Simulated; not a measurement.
Reactions of CHFInNO (`N#C[O][InH][F]`).

Gas-phase electronic energies from the program, PBE0-D4/def2-TZVP geometries. CCSD(T)/CBS adds triple-zeta CCSD(T) − MP2 to the extrapolated MP2 energy (def2 sets, frozen cores). This one scheme is used for every species, atoms too. Open shells (•) are unrestricted, without spin–orbit coupling. Spin–orbit coupling would lower the free atoms: a little for C, F, O; strongly for In. def2 core potentials past Kr. For I, In outer-core shells are correlated without core-valence functions, so the limit isn't a true one: a few kJ/mol of doubt a bond, and 10 to 20 or more in all where bonds break to atoms. Each species was taken in one conformer, which may not be the lowest.

**Question.** Order these by ΔE at CCSD(T)/CBS, lowest first. (Best estimate.)
A. `N#C[O][InH][F]` + HI → `[F][InH][I]` + `N#CO`
B. `N#C[O][InH][F]` + H₂ → `[F][InH2]` + `N#CO`
C. `N#C[O][InH][F]` + `[AlH3]` → `N#[C][AlH2]` + `[OH][InH][F]`
D. `N#C[O][InH][F]` + `CCI` → `[F][InH][I]` + `CCOC#N`
E. `N#C[O][InH][F]` → C• + F• + H• + In• + N• + O•
F. `N#C[O][InH][F]` + H₂S → `[F][InH][SH]` + `N#CO`

**Answer.** C (-1.38 eV), A (-0.85 eV), D (-0.57 eV), F (-0.29 eV), B (+0.51 eV), E (+23.10 eV).

Largest T1 diagnostic: 0.017, for `N#C[O][InH][F]`.

Wall-clock times of runs on species here (2 to 10 atoms): PBE0-D4/def2-TZVP relaxation (13 runs), 0.15 to 42 s each; PBE0-D4/def2-TZVP vibrational analysis (12 runs), 0.15 s to 2.2 min each. They ran on 2 to 4 threads of various AMD EPYC and Arm Neoverse processors (where recorded). Some hosts were shared, and the program was a development build.
